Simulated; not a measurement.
C₂H₆MoO₂⁻, that is MoO2(CH3)2 with one electron more. Charge -1, multiplicity 2. Geometry r2SCAN-D4/def2-SVP, that of the neutral singlet; atoms count from 1.

```csv
atom,x (Å),y (Å),z (Å)
Mo1,0.130,0.465,-0.627
O2,0.545,-0.081,-2.168
O3,0.033,2.149,-0.619
C4,1.627,-0.126,0.716
H5,2.625,0.236,0.422
H6,1.650,-1.230,0.747
H7,1.388,0.272,1.718
C8,-1.750,-0.314,-0.124
H9,-1.990,-0.001,0.909
H10,-1.709,-1.416,-0.182
H11,-2.549,0.045,-0.793
```

In the def2 sets Mo takes a core potential; there is no spin–orbit coupling. The highest occupied level of the charge -1 doublet lies above zero (up to 0.74 eV). By energy differences its removal costs 1.08 eV (vertical, to the charge 0 singlet, at PBE0-D4/def2-TZVPD); a positive level beside a positive removal energy at the same level points to self-interaction error.

(1) Estimate the Mulliken populations from the PBE0/def2-TZVPD orbitals of the program.

(2) Where does the spin sit?

(3) And the Mayer bond orders between bonded heavy atoms (over 0.3)?

## Answers

(1) 
```
atom  charge (e)  spin (α − β)  d electrons
 Mo1        1.42          1.00         3.75
  O2       -0.99          0.05            –
  O3       -0.99          0.05            –
  C4       -0.85         -0.08            –
  H5        0.23          0.01            –
  H6        0.20          0.01            –
  H7        0.21          0.01            –
  C8       -0.85         -0.08            –
  H9        0.20          0.01            –
 H10        0.21          0.00            –
 H11        0.23          0.01            –
```
Mulliken values and Mayer orders depend strongly on the basis. With diffuse functions, as here, like atoms can get unlike values, and bond orders can come out too low or too high.

(2) Summed by element: Mo 1.00, O 0.11, C -0.17, H 0.06, of 1 unpaired in all. Largest on single atoms: Mo1 1.00, C8 -0.08, C4 -0.08.

(3) Mo1–O2 1.47 (1.69 Å); Mo1–O3 1.47 (1.69 Å); Mo1–C4 0.82 (2.10 Å); Mo1–C8 0.82 (2.10 Å).
